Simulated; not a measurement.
The gradient vanishes at this geometry of [ScH4]−.

```xyz
5

Sc     0.0000     0.0000     0.2455
H      1.9014     0.0000    -0.0614
H      0.0000     1.9013    -0.0614
H     -1.9014     0.0000    -0.0614
H      0.0000    -1.9013    -0.0614
```
Charge -1, spin multiplicity 1.

Task: Is this stationary point a minimum or a saddle point for PBE/def2-TZVPD, restricted as run? Give the evidence from the Hessian.

Result: First-order saddle, 582i cm⁻¹. Vibrational wavenumbers (cm⁻¹): 582i, 210, 210, 291, 683, 1201 (the lowest ones). The lowest imaginary mode moves mainly H2, H3, H4, H5. Stepping along it and relaxing lowers the energy by 121.4 kJ/mol: the bonds are kept, in a shape that is tetrahedral (that point against this one: sorted bond angles differing by up to 52°), and the point group is then Td (minimum).
